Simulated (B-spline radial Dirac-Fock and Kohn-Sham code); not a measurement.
At⁺ 6s: cross section and angular parameters

System: astatine as At⁺, configuration [Xe] 4f14 5d10 6s2 6p4; threshold 31.60 eV (orbital energy of the model). Calculated with a B-spline atomic structure program, using Dirac-Hartree-Slater photoionisation with a Latter tail; cross sections with all multipoles, angular parameters from the dipole term and its interference with E2.

For linearly polarised light dσ/dΩ = σ/(4π) [1 + β P₂(cos θ) + (δ + γ cos²θ) sin θ cos φ], with θ from the polarisation vector and φ the angle between the beam and the projection of the electron momentum on the plane normal to the polarisation.

```
hν (eV)  σ (kb)       β       γ
   56.5    64.2  -0.778  -0.083
     60    59.8  -0.660  -0.109
   62.3       ?       ?       ?
     73    50.9  -0.133  -0.141
    108    39.2   0.746  -0.031
    130    33.2   0.972   0.038
    132    32.7   0.987   0.045
    150    28.7   1.095   0.083
    161    26.6   1.149   0.104
    197    21.7   1.289   0.167
    200    21.4   1.299   0.171
    252    16.8   1.431   0.249
    296    14.0   1.502   0.301
    333    12.1   1.545   0.336
    352    11.3   1.563   0.351
    387    10.0   1.591   0.376
    400    9.59   1.600   0.384
    643    5.02   1.703   0.484
    800    3.66   1.737   0.509
    992    2.66   1.766   0.521
   1000    2.62   1.767   0.521
   1280    1.80   1.794   0.516
 1486.9    1.42   1.808   0.502
   1990   0.891   1.831   0.445
   2710   0.537   1.851   0.350
   3250   0.396   1.862   0.278
   6260   0.125   1.890  -0.029
  10300  0.0495   1.904  -0.181
  13600  0.0288   1.909  -0.165
  15000  0.0237   1.910  -0.136
```

Question: Give the values at 62.3 eV.

Answer: σ = 57.5 kb, β = -0.576, γ = -0.119. For an s subshell δ is negligible.
